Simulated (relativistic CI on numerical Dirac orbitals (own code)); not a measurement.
## Sensitivity of the levels of Ra LXXIII to α and to the nuclear radius

These numbers are calculated, not measured: Dirac-Coulomb-Breit CI, separate exchange-only KLI orbitals for each configuration, derivatives by finite differences, unscaled Slater integrals, QED left out (own radial code, finite nucleus).

Configuration list (outside the closed core [Ne]): 3s²3p⁴, 3s²3p³3d, 3s3p⁵, 3p⁶, 3s3p⁴3d, 3s3p³3d². Double excitations out of closed p, d and f shells are left out; levels of such configurations are missing from the list, as are those of other unlisted configurations, and high levels can miss mixing partners.

With x = (α/α₀)² − 1 an excitation energy changes as ω = ω₀ + qx; K = 2q/ω₀ is the relative enhancement. Terms are leading LS components, so labels can repeat. The field-shift factor is F = δν/δ⟨r²⟩ for the transition from the lowest level.

Lowest level 3s²3p⁴ ³P2.

```tsv
Level	ω₀ (cm⁻¹)	q (cm⁻¹)	K	F (GHz/fm²)
3s²3p⁴ ¹S0	219548	14070	0.128	6.99
3s²3p³3d ³D°2	2370057	208300	0.176	69.2
3s²3p³3d ³P°0	2461596	225800	0.183	67.4
3s²3p³3d ³F°3	2463383	207600	0.169	77.7
3s²3p³3d ³D°1	2463461	221500	0.18	45.2
3s²3p³3d ³F°4	3849948	1.688e+06	0.877	161
3s²3p³3d ³D°2	3938048	1.726e+06	0.876	84.8
3s²3p³3d ³D°3	4122000	1.719e+06	0.834	139
3s²3p³3d ³D°1	4240560	1.737e+06	0.819	135
3s²3p⁴ ³P1	6585561	8.961e+06	2.72	-3160
3s²3p⁴ ¹D2	6678741	8.948e+06	2.68	-3170
3s3p⁵ ³P°2	8578901	9.573e+06	2.23	-26800
3s²3p³3d ⁵D°1	8736000	9.332e+06	2.14	-13500
```

At this charge energies of transitions that change n are usually good to better than 1 %, and those within a shell (Δn = 0) to a few per cent.
